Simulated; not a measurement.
Input (MP2/def2-TZVP):

Input:
```yaml
crystal:
  periodic: [false, false, false]
  atoms:
    - {symbol: Ir, position_ang: [-0.00000000, -0.00000000, -0.01998718]}
    - {symbol: H, position_ang: [0.00000000, 0.00000000, 1.53901255]}
basis:
  gaussian:
    orbitals: def2-TZVP
magnetization: {spin_polarized: true, initial_magnetization: 2}
correlation: {method: mp2, electrons: outside_noble_gas}
relax: {f_tol: 0.003, max_steps: 100}
```

End of the output:

```
mean field: 0.08 GiB planned
mean field -2830.11045648 eV, -104.0046409578 hartree, gradient 1.0e-6 eV, S^2 2.026032; 0 other end points of the search recorded, 0 dependent functions left out
4 core orbitals not correlated
reference -2830.11045648 eV, -104.0046409578 hartree; 6, 4 occupied and 36, 38 virtual orbitals, 467 factors
densities: 0.07 GiB planned
second order -6.17793896 eV of doubles, -0.00000000 eV of singles
the calculation of the forces begins
mean field evaluation 256: about -2830.1100 eV, gradient 1.7e-2 eV
relax step   3: F+E_penalty+E_count = -2836.28839544 eV  Δ(F+E_penalty+E_count) = -3.229e-4 eV  max|allowed force component| = 2.383e-4 eV/Å  Δτ_max = 0.0027 Å  (46 SCF iters, accepted)
these checks for a lower state are left out or cut short: cluster_reference
integrals: 0.01 GiB planned
467 factors; integrals over basis functions are off by at most 2.5e-4 eV
mean field: 0.08 GiB planned
mean field evaluation 288: about -2829.8427 eV, gradient 5.8e-5 eV
mean field evaluation 320: about -2829.8530 eV, gradient 7.8e-1 eV
mean field evaluation 352: about -2829.6969 eV, gradient 5.3e0 eV
mean field evaluation 384: about -2829.8427 eV, gradient 1.6e-5 eV
mean field evaluation 416: about -2829.7377 eV, gradient 5.4e-1 eV
mean field evaluation 448: about -2829.6384 eV, gradient 1.2e-3 eV
mean field -2830.11045648 eV, -104.0046409578 hartree, gradient 1.0e-6 eV, S^2 2.026032; 21 other end points of the search recorded, 0 dependent functions left out
4 core orbitals not correlated
reference -2830.11045648 eV, -104.0046409578 hartree; 6, 4 occupied and 36, 38 virtual orbitals, 467 factors
densities: 0.07 GiB planned
second order -6.17793896 eV of doubles, -0.00000000 eV of singles
the calculation of the forces begins
Total energy: -2836.28839544 eV, -104.2316760271 hartree
Atom 0 at     0.000000    -0.000000    -0.003754 Å, force     0.000000     0.000000    -0.000238 eV/Å
Atom 1 at    -0.000000     0.000000     1.522779 Å, force    -0.000000    -0.000000     0.000238 eV/Å
Dipole moment:     0.000000    -0.000000    -0.316989 e Å
Checks for a lower state left out: cluster_reference
```
